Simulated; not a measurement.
Polarisabilities and homonuclear dispersion coefficients (atomic units). Calculated with a radial shooting solver on a logarithmic mesh with Libxc functionals: scalar-relativistic Kohn-Sham, LB94 model potential, spin-polarised, spherical densities, finite nucleus; open shells are filled with parallel spins first (spin-orbit coupling, left out, can overturn this in heavy ions); Fermi nuclear charge, rms radius of each element as measured or else 0.836 A^(1/3) + 0.57 fm. Response by self-consistent Sternheimer equations with the Hartree and adiabatic LDA kernel, the relativistic mass of each level held fixed and spin-orbit coupling left out. For heavy and open-shell atoms this level of theory can miss by tens of per cent. "Uncoupled" leaves out the induced potential. Quadrupole and octupole values are given only where no p, d or f shell is open.

species      configuration  alpha1 (bohr^3)  alpha1, uncoupled  alpha2 (bohr^5)  alpha3 (bohr^7)     C6     C8  recommended alpha1
Np        [Rn] 5f4 6d1 7s2            108.1              204.8                -                -      -      -          151 +/- 20
Yb2+             [Xe] 4f14            6.750              15.70            15.26            142.3  34.12  446.9                   -
Os       [Xe] 4f14 5d6 6s2            42.37              86.53                -                -  450.2      -            57 +/- 3
Os+      [Xe] 4f14 5d6 6s1            23.67              41.19                -                -  190.2      -                   -

Recommended values: Schwerdtfeger and Nagle, table of static dipole polarisabilities (2023 update), measured or computed.

Run times: 4 timed runs behind this needed 3.9 to 6.5 s of wall time each, on one thread (processor not recorded).
